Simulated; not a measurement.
Consider the ligand exchange at the Si–C bond: `CC[SiH2]F` + NH₃ → `N[SiH2]F` + ethane.

Computed with an electronic-structure code on PBE0-D4/def2-TZVP structures; ΔE is electronic, products minus reactants. CBS: MP2 limit from def2 TZ/QZ plus the TZ coupled-cluster correction, frozen cores. This one scheme is used for every species. DFT in def2-TZVPP. One conformer a species, not always the lowest.

`CC[SiH2]F`:

Cartesian coordinates in Å:
```
C 0.534 0.456 -1.235
C 0.673 0.042 0.228
Si -0.923 -0.493 1.016
F -1.977 0.717 0.957
H -0.152 1.299 -1.345
H 1.495 0.757 -1.658
H 0.147 -0.362 -1.846
H 1.379 -0.792 0.329
H 1.091 0.861 0.824
H -1.531 -1.634 0.283
H -0.736 -0.850 2.446
```

NH₃:

Z-matrix (Å, degrees):
```
N
H 1 1.013
H 1 1.013 2 107.1
H 1 1.013 2 107.1 3 -114.5
```

`N[SiH2]F`:

Cartesian coordinates in Å:
```
N 0.990 0.173 -0.297
Si -0.579 -0.217 0.216
F -1.652 0.963 0.040
H 1.244 0.186 -1.270
H 1.605 0.743 0.259
H -0.535 -0.510 1.665
H -1.073 -1.339 -0.612
```

`CC`:

Cartesian coordinates in Å:
```
C -0.052 0.713 -0.257
C 0.052 -0.713 0.257
H -1.026 1.150 -0.026
H 0.711 1.354 0.191
H 0.079 0.756 -1.341
H 1.026 -1.150 0.026
H -0.711 -1.354 -0.191
H -0.079 -0.756 1.341
```

Question: Is it downhill or uphill in electronic energy at CCSD(T)/CBS, and by how much? (Estimate.)

Answer: The calculation gave: Downhill: ΔE = -0.76 eV.

Question: What do these levels give: revPBE-D4, r2SCAN-D4, BHLYP-D4, ωB97X-V, ωB97M-V, B2PLYP, r2SCAN, RPA@PBE/def2-TZVPP, HF/def2-SVP, MP2/def2-SVP, HF/def2-QZVPP, MP2/def2-QZVPP? (Best estimate.)

Answer: the program gave: revPBE-D4 -0.68, r2SCAN-D4 -0.76, BHLYP-D4 -0.82, ωB97X-V -0.76, ωB97M-V -0.77, B2PLYP -0.82, r2SCAN -0.77, RPA@PBE/def2-TZVPP -0.73, HF/def2-SVP -0.87, MP2/def2-SVP -0.79, HF/def2-QZVPP -0.91, MP2/def2-QZVPP -0.78 eV.

Largest T1 diagnostic among the species: 0.011.

The D4 term adds +0.05 eV with B3LYP and +0.03 eV with PBE0; it sums over pairs of atoms, weighted by their polarisabilities, and B3LYP, whose exchange is more repulsive, gets the larger term. From BLYP to BHLYP (50 % exact exchange), in def2-TZVPP and without D4, ΔE moves by −0.05 eV. Leaving LDA and LC-ωPBE aside and taking each functional with its dispersion term where it has one, the values spread over 0.14 eV, from BHLYP-D4 to revPBE-D4.

B3LYP here is the variant with VWN-RPA as its local correlation; programs differ in this.

Wall-clock times of runs on species here (4 to 11 atoms): CCSD(T)/def2-SVP single point (4 runs), 0.5 to 4.2 s each on 2 threads; BHLYP-D4/def2-TZVPP single point (4 runs), 0.65 to 3.1 s each on 2 threads; r2SCAN-D4/def2-TZVPP single point (4 runs), 1.1 to 4.6 s each on 2 threads; B97M-V/def2-TZVPP single point (4 runs), 1.2 to 8.5 s each on 2 threads; PBE0-D4/def2-TZVP relaxation (4 runs), 2.4 to 22 s each on 2 threads, plus one NVIDIA H100 GPU for one of the runs; CCSD(T)/def2-QZVPP single point (3 runs), 10 s to 4.8 min each on 2 threads, plus one NVIDIA H100 GPU for one of the runs. The processor was AMD EPYC 7R13 (where recorded). Some hosts and some GPUs were shared with other jobs. The program was a development build.
